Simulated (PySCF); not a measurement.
Correlation energy of Sg⁹²⁺ (seaborgium, charge +92)

[Ne] 3s2 3p2, high-spin 3P determinant. All numbers are calculated (PySCF 2.14, the non-relativistic Hamiltonian (point nucleus), in an uncontracted even-tempered set (16 s from 38 bohr⁻², ratio 2.5; 10 p from 49 bohr⁻², ratio 2.5; 4 d from 180 bohr⁻², ratio 2.7; 4 f from 280 bohr⁻², ratio 2.7)). Frozen: 1s2; 12 electrons correlated; the 17 highest virtual orbitals of each spin left out.

```json
{"level": "CCSD", "correlation energy (mhartree)": "-608.71"}
{"level": "(T)", "correlation energy (mhartree)": "-1.15"}
{"level": "CCSD(T)", "correlation energy (mhartree)": "-609.86"}
```

Diagnostics: T1 = 0.00052, D1 = 0.0022, largest double amplitude 0.081.

Problem. Is a single reference adequate?

Solution. Mostly. T1 lies below 0.03, but a double amplitude of this size points to a near-degeneracy that CCSD handles and MP2 describes poorly.

At this charge a non-relativistic calculation is a model, useful for the Z dependence of the correlation energy.

Spin-orbit coupling is strong in this species, so the high-spin LS determinant is a model state.
